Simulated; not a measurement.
Values are calculated unless marked as measured or tabulated.
All-electron atom: Db- in [Rn] 5f14 6d4 7s2. Code: a radial shooting solver on a logarithmic mesh with Libxc functionals. Model: scalar-relativistic Kohn-Sham, r2SCAN, spin-polarised, spherical densities, finite nucleus; open shells are filled with parallel spins first (spin-orbit coupling, left out, can overturn this in heavy ions); meta-GGA in the generalised Kohn-Sham scheme; Fermi nuclear charge, rms radius 5.96 fm (estimated from 0.836 A^(1/3) + 0.57 fm); hard spherical wall at 6 bohr.

Local quantities along the radius. ELF = 1/(1 + alpha^2) is the electron localisation function; alpha = (tau - tau_W)/tau_unif compares the Pauli kinetic energy density with that of the uniform gas (summed over spins). tau is taken from the large components.

```
   r/bohr * ELF (the largest magnitude, 1, reaches the edge; | marks zero)
0.0007464 |                                                      *
 0.001012 |                                                      *
  0.00136 |                                                      *
 0.001843 |                                                      *
 0.002478 |                                                      *
 0.003332 |                                                      *
 0.004515 |                                                     *
 0.006071 |                                                    *
 0.008228 |                                             *
  0.01106 |                            *
  0.01499 |                  *
  0.02016 |                        *
  0.02732 |                                     *
  0.03673 |                                       *
  0.04978 |                          *
  0.06692 |                   *
   0.0907 |                                   *
   0.1219 |                                 *
   0.1639 |                 *
   0.2222 |                                 *
   0.2987 |                                   *
   0.4048 |               *
   0.5443 |                                *
   0.7377 |                               *
   0.9918 |                        *
    1.344 |                           *
    1.807 |                     *
    2.449 |                   *
    3.293 |                           *
    4.463 |                  *
```

On this mesh the ELF has minima near r = 0.015, 0.057, 0.16, 0.40, 0.99, 2.1 bohr, which separate the shells, and maxima near 0.032 (0.75), 0.10 (0.70), 0.26 (0.71), 0.63 (0.64), 1.3 (0.50), 3.3 (0.51).

Self-consistent cycle (total energy in hartree, residual of the potential): 1: -39449.07092, 1e+01; 2: -39452.25667, 7e+00; 3: -39452.84469, 2e+00; 4: -39452.91799, 3e-01; 5: -39453.03276, 5e-02; 6: -39453.04179, 4e-03; 7: -39453.04261, 3e-03; 8: -39453.04255, 2e-04; 9: -39453.04258, 1e-04; 10: -39453.04257, 7e-05; 11: -39453.04257, 6e-07.

Cost: the calculation behind this took 0.48 s (wall time) on one thread (processor not recorded).
